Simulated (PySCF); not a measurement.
How exact exchange moves a shielding

Molecule: SMILES C1=C[O][GaH2-][O+]=C1, C$_{3}$H$_{5}$GaO$_{2}$.

Structure with atom numbers: `[CH:1]1=[CH:2][O:3][GaH2-:4][O+:5]=[CH:6]1`; H(Xn) means a hydrogen on atom n.

GIAO shieldings (ppm, equivalent atoms averaged) in PySCF on the PBE0-D3(BJ)/def2-SVP geometry, basis pcSseg-1, gas phase, non-relativistic:

| functional | exact exchange (%) | σ(C1) | σ(O3/O5) | σ(Ga4) |
| --- | --- | --- | --- | --- |
| BLYP | 0 | 67.1 | -3.4 | 1452.3 |
| BP86 | 0 | 72.1 | 3.4 | 1446.0 |
| PBE | 0 | 72.0 | 1.5 | 1452.6 |
| B3LYP | 20 | 72.3 | 7.4 | 1504.1 |
| mPW1PW91 | 25 | 77.6 | 14.3 | 1517.2 |
| BHandHLYP | 50 | 80.2 | 25.6 | 1582.1 |
| HF | 100 | 95.4 | 61.5 | 1709.4 |

(1) Fit each shielding as a line in the percentage of exact exchange.

(2) What does the line predict for PBE0 (25 %), and what does the run give?

## Answers

(1) σ(C1) = 69.8 + 0.25 x (rms 2.1 ppm); σ(O3/O5) = -1.0 + 0.60 x (rms 3.0 ppm); σ(Ga4) = 1451.1 + 2.59 x (rms 2.2 ppm). The functionals also differ in their semilocal parts, which the line can't hold; Hartree–Fock has no correlation at all.

(2) σ(C1): 76.0 predicted, 78.3 computed; σ(O3/O5): 14.0 predicted, 14.6 computed; σ(Ga4): 1515.8 predicted, 1519.2 computed ppm.

Time and hardware: 8 timed runs behind this (inputs of 11 atoms) took 7.1 to 22 s of wall time each (median 17 s), on one thread of Arm Neoverse V1 or Arm Neoverse V2 (where recorded). Of these: HF/pcSseg-1 NMR shielding, 7.1 s; PBE0/pcSseg-1 NMR shielding, 22 s. The times give a sense of scale, and aren't a controlled comparison. Some hosts were shared, so the times are rough.
